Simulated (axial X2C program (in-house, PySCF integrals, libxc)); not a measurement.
**What spin–orbit coupling does to AtCl⁻**

Computed with an in-house relativistic program for diatomic molecules. Spin-free means the one-electron spin-free X2C Hamiltonian; two-component (2c) means X2C with spin–orbit coupling and atomic mean-field two-electron Coulomb and Gaunt terms, so the difference of the two also holds small scalar two-electron terms. Basis: At dyall-acv3z [13s15p11d6f1g], Cl dyall-av3z [9s8p3d2f] (cores contracted in-house); Gaussian nuclei, density fitting, unrestricted open shells. Masses: At 209.987 u, Cl 34.969 u.

Spin-free state: M_S = 1/2, Λ = 0 (beyond evenly filled blocks: σα); fragments At + Cl-.

| level | Re (Å) | ωe (cm⁻¹) | De (eV) | μ (D) |
| --- | --- | --- | --- | --- |
| PBE0 | 2.942 | 165.5 | 1.313 | -5.23 |
| MP2 | 2.903 | 187.3 | 1.089 | n/a |
| CCSD | 2.936 | 178.3 | 1.052 | n/a |
| CCSD(T) | 2.931 | 179.9 | 1.060 | n/a |
| PW91 | 2.989 | 149.4 | 1.476 | -5.11 |

Correlated methods: 15 electrons correlated (number of frozen shells: At 5 s, 4 p, 3 d, 1 f; Cl 2 s, 1 p), 261 virtual spin orbitals or spinors in MP2, 90 natural virtuals in coupled cluster.

Dipoles are positive if Cl is the positive end and refer to the centre of mass.

Two-component determinant lowest at the distance of the search:

Ω = 1/2 (⟨Sz⟩ = 0.32, ⟨Lz⟩ = 0.18 at HF); fragments At + Cl-.

```csv
level,Re (Å),ωe (cm⁻¹),De (eV),μ (D)
PBE0,3.022,144.5,0.857,-6.30
MP2,2.998,150.8,0.662,n/a
CCSD,3.053,139.0,0.644,n/a
CCSD(T),3.034,145.3,0.641,n/a
PW91,3.066,131.3,1.005,-6.00
```

Question: From the two tables, how do the constants change at the CCSD(T) level (2c against spin-free)?

Answer: At the CCSD(T) level Re goes up by 0.103 Å and ωe drops by 34.6 cm⁻¹; De changes by -0.419 eV.

Occupations by symmetry block were frozen at the best pattern of an incomplete PBE0 search. De is counted from the lowest determinant-based energies of the atoms at the same level, without counterpoise correction. Density functionals use the spin component along the axis (collinear). CCSD and (T) use frozen natural virtuals with an MP2 correction for the truncation; (T) itself is uncorrected, so its De runs slightly low. The functionals have no current-density term, which raises determinants with orbital currents, atoms included. The highest occupied level of some functionals is positive through self-interaction error; at Hartree–Fock it is bound. With the outer-core shells frozen, correlated bond lengths of heavy atoms tend to come out a few hundredths of an ångström too long.

Timing: 8 timed runs behind this (inputs of 2 atoms) took 2.3 to 48 s of wall time each (median 7.4 s), on one thread of Arm Neoverse V2. The hosts were shared, so the times are rough.
